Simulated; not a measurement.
Kinetic energies: the exact non-interacting value of the Kohn-Sham orbitals and orbital-free approximations, as 100 (|E| - |E exact|)/|E exact|, negative where the magnitude is too small. Species: Cl2+ [Ne] 3s2 3p3; Mo [Kr] 4d5 5s1; Te+ [Kr] 4d10 5s2 5p3; Sr2+ [Kr]; As [Ar] 3d10 4s2 4p3. All-electron calculation, non-relativistic Kohn-Sham, LDA (Slater exchange, Perdew-Wang correlation), spin-polarised, spherical densities, point nucleus. Program: a radial shooting solver on a logarithmic mesh with Libxc functionals. Every spin shell is full or empty, so the densities are truly spherical. Functionals are evaluated on that one density, not self-consistently.

| functional | Cl2+ | Mo | Te+ | Sr2+ | As |
|---|---|---|---|---|---|
| exact (hartree) | 456.472 | 3970.41 | 6604.75 | 3126.39 | 2230.50 |
| Thomas-Fermi | -7.18 | -5.58 | -5.24 | -5.76 | -6.09 |
| von Weizsacker | -40.27 | -56.01 | -59.01 | -54.52 | -52.31 |
| TF + vW/5 | +4.76 | +3.22 | +2.96 | +3.33 | +3.44 |
| LC94 | +0.15 | +0.07 | +0.06 | +0.05 | -0.03 |
| APBEK | +0.28 | +0.13 | +0.11 | +0.12 | +0.05 |
| Thakkar | -0.08 | -0.51 | -0.59 | -0.49 | -0.52 |
| Pearson | -1.51 | -0.97 | -0.91 | -1.03 | -1.17 |
| DePristo-Kress | +0.06 | -0.07 | -0.11 | -0.07 | -0.13 |
| Ernzerhof | +0.06 | -0.38 | -0.41 | -0.38 | -0.43 |

Time and hardware: 5 timed runs behind this needed 0.19 to 0.33 s of wall time each (median 0.28 s), on one thread (processor not recorded).
